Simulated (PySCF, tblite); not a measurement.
Isomers of C3H13Si3 (doublet state), one GFN2-xTB conformer each. Single-point energies are computed at B3LYP/pcH-1 (PySCF, gas phase, no added dispersion term), electronic only. GFN2-xTB treats the open shell by occupation alone, and not every SCF solution was tested for stability.

```
                      SMILES  GFN2-xTB relative energy (kcal/mol)
    [SiH3][CH]C[SiH2]C[SiH3]                                  2.8
 [CH2]C[SiH2]C([SiH3])[SiH3]                                 13.4
      CC[SiH]C([SiH3])[SiH3]                                  0.0
    [SiH3]C[CH][SiH2]C[SiH3]                                  3.4
CC[SiH2][C@@H]([SiH2])[SiH3]                                  0.6
```

Conformers: `[SiH3:1][CH:2][CH2:3][SiH2:4][CH2:5][SiH3:6]` (doublet state) with Si1–C2–C3–Si4 99°, C2–C3–Si4–C5 -62°, C3–Si4–C5–Si6 -61°; `[CH2:1][CH2:2][SiH2:3][CH:4]([SiH3:5])[SiH3:6]` (doublet state) with H–C1–C2–Si3 -80° and 94°, C1–C2–Si3–C4 -56°, C2–Si3–C4–Si5 -59°; `[CH3:1][CH2:2][SiH:3][CH:4]([SiH3:5])[SiH3:6]` (doublet state) with C1–C2–Si3–C4 -92°, C2–Si3–C4–Si5 -74°; `[SiH3:1][CH2:2][CH:3][SiH2:4][CH2:5][SiH3:6]` (doublet state) with Si1–C2–C3–Si4 94°, C2–C3–Si4–C5 -175°, C3–Si4–C5–Si6 65°; `[CH3:1][CH2:2][SiH2:3][C@@H:4]([SiH2:5])[SiH3:6]` (doublet state) with C1–C2–Si3–C4 178°, C2–Si3–C4–Si5 -64°, Si3–C4–Si5–H 73° and -159°.

What does B3LYP/pcH-1 give for the same structures?

```csv
SMILES,B3LYP/pcH-1 E (Eh),B3LYP/pcH-1 (kcal/mol),GFN2-xTB (kcal/mol),point group
CC[SiH2][C@@H]([SiH2])[SiH3],-990.63722,0.0,0.6,–
CC[SiH]C([SiH3])[SiH3],-990.63521,1.3,0.0,C1
[SiH3][CH]C[SiH2]C[SiH3],-990.62519,7.5,2.8,C1
[SiH3]C[CH][SiH2]C[SiH3],-990.62509,7.6,3.4,C1
[CH2]C[SiH2]C([SiH3])[SiH3],-990.62037,10.6,13.4,C1
```

GFN2-xTB puts CC[SiH]C([SiH3])[SiH3] lowest instead; measured from each level's own lowest isomer, the values differ by up to 4.7 kcal/mol ([SiH3][CH]C[SiH2]C[SiH3]: 2.8 against 7.5). Neighbours under 5.0 kcal/mol apart (CC[SiH2][C@@H]([SiH2])[SiH3] and CC[SiH]C([SiH3])[SiH3]; [SiH3][CH]C[SiH2]C[SiH3] and [SiH3]C[CH][SiH2]C[SiH3]; [SiH3]C[CH][SiH2]C[SiH3] and [CH2]C[SiH2]C([SiH3])[SiH3]) can change places with a better method, another conformer or zero-point energy.

What happens when harmonic zero-point energies from GFN2-xTB frequencies are added?

| SMILES | ZPE (kcal/mol) | electronic (kcal/mol) | with ZPE (kcal/mol) |
| --- | --- | --- | --- |
| CC[SiH2][C@@H]([SiH2])[SiH3] | 86.0 | 0.0 | 0.0 |
| CC[SiH]C([SiH3])[SiH3] | 86.3 | 1.3 | 1.5 |
| [SiH3][CH]C[SiH2]C[SiH3] | 83.0 | 7.5 | 4.5 |
| [SiH3]C[CH][SiH2]C[SiH3] | 82.9 | 7.6 | 4.5 |
| [CH2]C[SiH2]C([SiH3])[SiH3] | 82.2 | 10.6 | 6.8 |

The zero-point energies span 4.1 kcal/mol. The lowest isomer stays, but the order above it changes.

Wall-clock times with 19 atoms in the input: PySCF (5 runs), 94 s to 2.3 min each. They ran on one thread of Arm Neoverse V1 or Arm Neoverse V2. The hosts were shared, so the times are rough.
